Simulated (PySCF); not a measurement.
# Ions at one geometry of [No(NH3)]2+

PySCF 2.14.0, RKS PBE0, No Stuttgart RSC 1997 with ECP60, N def2-SVP, H def2-SVP; non-relativistic Hamiltonian with scalar-relativistic core potentials where named; density fitting; no spin-orbit coupling; singlets restricted, open shells unrestricted. The geometry is relaxed for charge +2, singlet, vacuum:

```xyz
5

No    0.0000    0.0000   -0.0230
N     0.0000    0.0000    2.4077
H     0.9349    0.0000    2.8421
H    -0.4675    0.8097    2.8421
H    -0.4674   -0.8097    2.8421
```

Energies count from the relaxed state; an electron taken off or put on is at rest in vacuum. Charges and spins are Mulliken's.

```csv
state,energy (eV),spin squared,charge on No1 (e),spin on No1 (e),dipole about the centre of mass (D)
"charge +2, singlet, vacuum",0.00,0.00,1.72,0.00,3.84
"charge +3, doublet, vacuum",22.73,0.76,2.19,0.41,9.02
```

**Question.** What does the state charge +1, doublet, vacuum give?

**Answer.** energy (eV) -10.92, spin squared 0.75, charge on No1 (e) 0.81, spin on No1 (e) 0.97, dipole about the centre of mass (D) 3.91.

With an electron taken off (doublet) the charges change, summed by element, by No +0.48 e, N +0.25 e, H +0.27 e. The vertical ionisation energy is 22.73 eV, against −ε(HOMO) = 19.66 eV of the relaxed state. The level lies 3.1 eV too high, as is usual for semilocal functionals and global hybrids, which keep a self-interaction error.

With an electron put on (doublet) the charges change, summed by element, by No -0.90 e, N +0.04 e, H -0.13 e. The vertical electron affinity is 10.92 eV, against −ε(LUMO) = 12.84 eV of the relaxed state.

Open shells may have lower solutions than those found.

No other spin state of this charge was computed.

Timing: 5 timed runs behind this (inputs of 5 atoms) took 3.4 to 45 s of wall time each (median 16 s), on 2 threads of Arm Neoverse V2. The hosts were shared, so the times are rough.
